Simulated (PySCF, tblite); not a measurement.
Isomers of C5H8F3OP. Level: GFN2-xTB in tblite, geometry and Hessian alike; calculated harmonic values, unscaled, isolated species. This tight-binding method is rough: wavenumbers can miss measured ones by several per cent, in bad cases by 10 to 20. Modes of hydrogen on phosphorus can be 10 to 20 % off. One conformer each.

Electronic energies: PBE0/pcSseg-1 single points on the GFN2-xTB geometries (PySCF, gas phase).

```csv
SMILES,"electronic energy, lowest = 0 (kcal/mol)"
O=[P@@H]1CCC[C@H]1C(F)(F)F,0.0
C[P@]1(=O)C[C@H](C(F)(F)F)C1,2.2
C=C[P@@](=O)(CC)C(F)(F)F,23.0
C[P@@]1(=O)CC[C@H]1C(F)(F)F,3.2
```

Task: How do GFN2-xTB zero-point energies change the relative energies?

Result: 
| SMILES | ZPE (kcal/mol) | of it from modes above 1550 cm⁻¹ | electronic (kcal/mol) | with ZPE, lowest = 0 (kcal/mol) | lowest mode (cm⁻¹) | rings |
| --- | --- | --- | --- | --- | --- | --- |
| O=[P@@H]1CCC[C@H]1C(F)(F)F | 80.3 | 33.2 | 0.0 | 0.0 | 45 | 1 |
| C[P@]1(=O)C[C@H](C(F)(F)F)C1 | 79.3 | 34.5 | 2.2 | 1.2 | 52 | 1 |
| C[P@@]1(=O)CC[C@H]1C(F)(F)F | 79.5 | 34.4 | 3.2 | 2.4 | 43 | 1 |
| C=C[P@@](=O)(CC)C(F)(F)F | 78.1 | 37.1 | 23.0 | 20.8 | 30 | 0 |

The zero-point energies span 2.2 kcal/mol, from `C=C[P@@](=O)(CC)C(F)(F)F` to `O=[P@@H]1CCC[C@H]1C(F)(F)F`. The order is unchanged.

Task: And how do the electronic energies of GFN2-xTB itself compare?

Result: `O=[P@@H]1CCC[C@H]1C(F)(F)F` 0.0; `C[P@]1(=O)C[C@H](C(F)(F)F)C1` 14.8; `C[P@@]1(=O)CC[C@H]1C(F)(F)F` 13.9; `C=C[P@@](=O)(CC)C(F)(F)F` 36.6 kcal/mol, lowest = 0. Against the energies above, taken from the same isomer `O=[P@@H]1CCC[C@H]1C(F)(F)F`, the largest difference is 13.6 kcal/mol.

Task: What do entropy and thermal enthalpy add at 298.15 K and 1 bar (rigid rotor, harmonic oscillator, one conformer each)?

Result: 
| SMILES | point group | symmetry number | S (cal/(mol K)) | H − H(0) (kcal/mol) | ZPE + H − H(0) − TS (kcal/mol) |
| --- | --- | --- | --- | --- | --- |
| O=[P@@H]1CCC[C@H]1C(F)(F)F | C1 | 1 | 98.8 | 6.81 | 57.7 |
| C[P@]1(=O)C[C@H](C(F)(F)F)C1 | Cs | 1 | 101.9 | 7.34 | 56.3 |
| C[P@@]1(=O)CC[C@H]1C(F)(F)F | C1 | 1 | 102.6 | 7.38 | 56.3 |
| C=C[P@@](=O)(CC)C(F)(F)F | C1 | 1 | 111.1 | 8.35 | 53.3 |

Wall times with 18 atoms in the input, where recorded: PBE0/pcSseg-1 NMR shielding in PySCF (4 runs), 41 s to 2.1 min each. They ran on one thread of Arm Neoverse V1 or Arm Neoverse V2 (where recorded). Some hosts were shared, so the times are rough.
